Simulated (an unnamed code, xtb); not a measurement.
Isomers of C5H6OSi in order of energy

4 gas-phase structures of C5H6OSi, from a drawn sample of its isomers (lower ones may exist). Each was relaxed with GFN2-xTB; where two conformers were screened, the lower at r2SCAN-D4/def2-SVP is listed:

A. `O=CC1=C[SiH2]C=C1`, a singlet
B. `C#CC1=CC[SiH2]O1`, a singlet
C. `O=C1C=CC=C[SiH2]1`, a singlet
D. `CC#CC1=CO[SiH2]1`, a singlet

Estimate their order in r2SCAN-D4/def2-SVP energy at these geometries, lowest first.

Calculated order at r2SCAN-D4/def2-SVP: C (0.0), A (1.5), B (12.0), D (24.3) kcal/mol. CCSD(T)/def2-SVP + ΔMP2/def2-TZVPP after further relaxation puts A lowest instead.

Energies above the lowest of each column, in kcal/mol; the last columns are at B3LYP-D3(BJ)/def2-SVP geometries and were run for some of them only (a dash: not run or not comparable):

| structure | GFN2-xTB | HF/STO-3G | r2SCAN-D4/def2-SVP | B3LYP-D3(BJ)/def2-SVP | CCSD(T)/def2-SVP + ΔMP2/def2-TZVPP |
| --- | --- | --- | --- | --- | --- |
| C | 22.2 | 0.0 | 0.0 | 0.0 | 1.5 |
| A | 27.3 | 6.7 | 1.5 | 1.6 | 0.0 |
| B | 0.0 | 5.2 | 12.0 | 10.4 | 3.5 |
| D | 18.2 | 27.8 | 24.3 | – | – |

CCSD(T)/def2-SVP + ΔMP2/def2-TZVPP puts A lowest of those it was run on; GFN2-xTB picks B, HF/STO-3G picks C, r2SCAN-D4/def2-SVP picks C, B3LYP-D3(BJ)/def2-SVP picks C. CCSD(T)/def2-SVP + ΔMP2/def2-TZVPP orders those it was run on as A (0.0), C (1.5), B (3.5) kcal/mol. Flexible structures stand in one conformer each, not always the lowest. Frequencies (GFN2-xTB) were run for A, B, C alone. The ΔMP2 step shifts differences by up to 5.2 kcal/mol, which makes them less sure. ΔMP2 is the change of the MP2 energy from the smaller to the larger basis.

Over these structures GFN2-xTB departs from r2SCAN-D4/def2-SVP by 16.5 kcal/mol on average once a common shift is removed. The r2SCAN-D4/def2-SVP energy: about 1.7 s on a shared host (unnamed code).

Hardware for the timed runs behind this: 4 threads of Arm Neoverse V2. The machines were shared, and the unnamed code was a development build.
